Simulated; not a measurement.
Consider the hydrogenolysis of the Si–N bond: `CO[Si](Cl)(Cl)N(C)C` + H₂ → `CO[SiH](Cl)Cl` + `CNC`.

Isolated molecules relaxed with PBE0-D4/def2-TZVP; ΔE leaves out vibrations. CCSD(T)/CBS adds triple-zeta CCSD(T) − MP2 to the extrapolated MP2 energy (def2 sets, frozen cores). This one scheme is used for every species. DFT in def2-TZVPP. Each species was taken in one conformer, which may not be the lowest.

`CO[Si](Cl)(Cl)N(C)C`:

```xyz
17

C     0.781   -1.739   -1.710
O    -0.030   -1.899   -0.562
Si    0.122   -0.995    0.775
Cl    1.999   -1.172    1.570
Cl   -1.197   -1.824    2.096
N    -0.165    0.640    0.439
C    -1.313    0.992   -0.372
C     0.323    1.737    1.243
H     0.379   -2.383   -2.493
H     0.776   -0.702   -2.061
H     1.813   -2.035   -1.501
H    -1.053    1.801   -1.064
H    -2.158    1.332    0.242
H    -1.647    0.136   -0.961
H     0.611    2.575    0.598
H     1.200    1.436    1.815
H    -0.440    2.099    1.945
```

H₂:

```xyz
2

H    -0.292    0.219   -0.075
H     0.292   -0.219    0.075
```

`CO[SiH](Cl)Cl`:

```xyz
9

C     0.688    1.218    0.113
O     0.461   -0.064    0.668
Si   -0.528   -1.201    0.094
Cl   -2.452   -0.516    0.011
Cl    0.011   -1.742   -1.802
H    -0.240    1.793    0.066
H     1.397    1.737    0.757
H     1.111    1.137   -0.892
H    -0.449   -2.362    0.986
```

`CNC`:

Cartesian coordinates in Å:
```
C -0.989 -0.155 0.677
N -0.027 0.709 0.033
C 1.075 -0.020 -0.551
H -1.828 0.435 1.051
H -0.521 -0.644 1.536
H -1.388 -0.949 0.023
H -0.486 1.264 -0.677
H 1.654 -0.502 0.242
H 1.743 0.669 -1.074
H 0.767 -0.808 -1.260
```

```
  level  ΔE (eV)
 PBE-D4     0.50
BLYP-D4     0.56
```

(1) What does CCSD(T)/CBS give? (Best estimate.)

Largest T1 diagnostic among the species: 0.010.

Answers

(1) The program gave: +0.55 eV. The listed levels differ from it by -0.05, 0.01 eV.

In def2-TZVPP, CCSD(T) changes the Hartree–Fock value by +0.35 eV (the triples alone add +0.07 eV) and MP2 changes it by +0.45 eV. At CCSD(T), def2-SVP lies −0.10 eV from the extrapolated value and def2-TZVPP −0.01 eV.

CCSD(T)/CBS has its own doubt, a few kJ/mol and more with outer-core shells, so smaller differences from it don't rank the levels.

Wall times of runs on species here (2 to 17 atoms): BLYP-D4/def2-TZVPP single point (4 runs), 0.1 to 5 s each on 2 to 4 threads, plus one NVIDIA H100 GPU for one of the runs; CCSD(T)/def2-SVP single point (4 runs), 0.1 to 4 s each on 2 to 4 threads, plus one NVIDIA H100 GPU for one of the runs; PBE0-D4/def2-TZVP relaxation (4 runs), 0.15 to 60 s each on 2 to 4 threads, plus one NVIDIA H100 GPU for one of the runs; PBE0-D4/def2-TZVP vibrational analysis (3 runs), 0.15 s to 2.3 min each on 2 to 4 threads. The processor was Arm Neoverse V1 (where recorded). Some hosts and some GPUs were shared, so the times are rough. The program was a development build.
